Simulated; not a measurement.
Consider the redistribution: `[SiH3][NH][AlH][Cl]` + `C[SiH](N)N` → `C[SiH](N)[AlH][Cl]` + `NN[SiH3]`.

Isolated molecules relaxed with PBE0-D4/def2-TZVP; ΔE leaves out vibrations. CCSD(T)/CBS is the MP2 limit (def2-TZVPP, def2-QZVPP) plus CCSD(T) − MP2 in def2-TZVPP, frozen cores. Functionals use def2-TZVPP. One conformer a species, not always the lowest.

```tsv
level	ΔE (kcal/mol)
PBE0	79.9
CCSD/CBS(def2)	88.0
```

(1) What does CCSD(T)/CBS give? (An estimate is asked.)

Largest T1 diagnostic among the species: 0.010.

Answers

(1) Computed: +87.6 kcal/mol. The listed levels differ from it by -7.7, 0.4 kcal/mol.

From PBE to PBE0 (25 % exact exchange), in def2-TZVPP and without D4, ΔE moves by +3.1 kcal/mol.

CCSD(T)/CBS has its own doubt, a few kJ/mol and more with outer-core shells, so smaller differences from it don't rank the levels.

Wall-clock times of runs on species here: CCSD(T)/def2-TZVPP single point (4 runs), 17 s to 3.2 min each. They ran on 2 to 4 threads of Arm Neoverse V1 or Arm Neoverse V2 (where recorded). Some shared hosts; development build.
